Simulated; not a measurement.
The numbers below are computed, except where a source is named.
Rf+, configuration [Rn] 5f13.5 6d1 7s2 7p0.5 (fractional occupations, a model configuration).

Level of theory: Dirac Kohn-Sham, PBE, spin-unpolarised, spherical densities, point nucleus; open shells fill j = l - 1/2 first (a radial shooting solver on a logarithmic mesh with Libxc functionals).

Energy parts (hartree):
part                        energy
total                  -38778.4388
kinetic                 52043.2059
electron-nucleus      -104324.4632
Hartree                 14109.1999
exchange-correlation     -606.3813

Orbitals (lengths in bohr, moments of r in powers of bohr):
| orbital | occ. | eigenvalue (hartree) | <1/r> | <r^2> | <r^4> |
|---|---|---|---|---|---|
| 1s1/2 | 2 | -5798.954 | 158.3 | 0.0001798 | 9.753e-08 |
| 2s1/2 | 2 | -1138.001 | 41.24 | 0.002595 | 0.00001235 |
| 2p1/2 | 2 | -1100.386 | 40.98 | 0.001733 | 6.779e-06 |
| 2p3/2 | 4 | -835.4068 | 26.31 | 0.002888 | 0.00001647 |
| 3s1/2 | 2 | -298.3348 | 14.67 | 0.01696 | 0.0004408 |
| 3p1/2 | 2 | -281.4752 | 14.52 | 0.01505 | 0.0003658 |
| 3p3/2 | 4 | -218.4750 | 10.61 | 0.02106 | 0.0006949 |
| 3d3/2 | 4 | -193.5985 | 10.51 | 0.01555 | 0.0004256 |
| 3d5/2 | 6 | -181.9359 | 9.847 | 0.01710 | 0.0005053 |
| 4s1/2 | 2 | -81.62581 | 6.267 | 0.07693 | 0.008466 |
| 4p1/2 | 2 | -73.81364 | 6.135 | 0.07566 | 0.008380 |
| 4p3/2 | 4 | -56.41111 | 4.802 | 0.1007 | 0.01469 |
| 4d3/2 | 4 | -44.59556 | 4.632 | 0.09712 | 0.01439 |
| 4d5/2 | 6 | -41.59512 | 4.396 | 0.1045 | 0.01660 |
| 4f5/2 | 6 | -26.03116 | 4.168 | 0.09259 | 0.01470 |
| 4f7/2 | 8 | -25.17863 | 4.079 | 0.09594 | 0.01572 |
| 5s1/2 | 2 | -19.68309 | 2.860 | 0.3083 | 0.1325 |
| 5p1/2 | 2 | -16.40082 | 2.739 | 0.3264 | 0.1509 |
| 5p3/2 | 4 | -11.73615 | 2.223 | 0.4346 | 0.2681 |
| 5d3/2 | 4 | -7.06078 | 2.008 | 0.5135 | 0.3931 |
| 5d5/2 | 6 | -6.38089 | 1.911 | 0.5562 | 0.4625 |
| 6s1/2 | 2 | -3.26119 | 1.204 | 1.439 | 2.966 |
| 6p1/2 | 2 | -2.23688 | 1.079 | 1.751 | 4.537 |
| 6p3/2 | 4 | -1.45980 | 0.8566 | 2.574 | 9.979 |
| 5f5/2 | 6 | -1.13667 | 1.440 | 1.006 | 1.963 |
| 5f7/2 | 7.5 | -1.02482 | 1.398 | 1.071 | 2.264 |
| 7s1/2 | 2 | -0.49345 | 0.4281 | 9.756 | 141.5 |
| 6d3/2 | 1 | -0.42473 | 0.5709 | 5.891 | 61.58 |
| 6d5/2 | 0 | -0.37853 | 0.5308 | 6.761 | 81.40 |
| 7p1/2 | 0.5 | -0.30888 | 0.3467 | 14.66 | 328.8 |
| 7p3/2 | 0 | -0.23589 | 0.2866 | 21.08 | 669.8 |

The highest occupied level is 7p1/2 at -8.405 eV. The configuration is held as typed, so some empty levels lie below it. The density falls to 0.001 e/bohr^3 at r = 4.67 bohr. Summed over all electrons, <r^2> = 75.26 bohr^2, which gives a Langevin (diamagnetic) susceptibility term of -59.6 x 10^-6 cm^3/mol.

Cost: the calculation behind this needed 0.27 s (wall time) on one thread (processor not recorded).
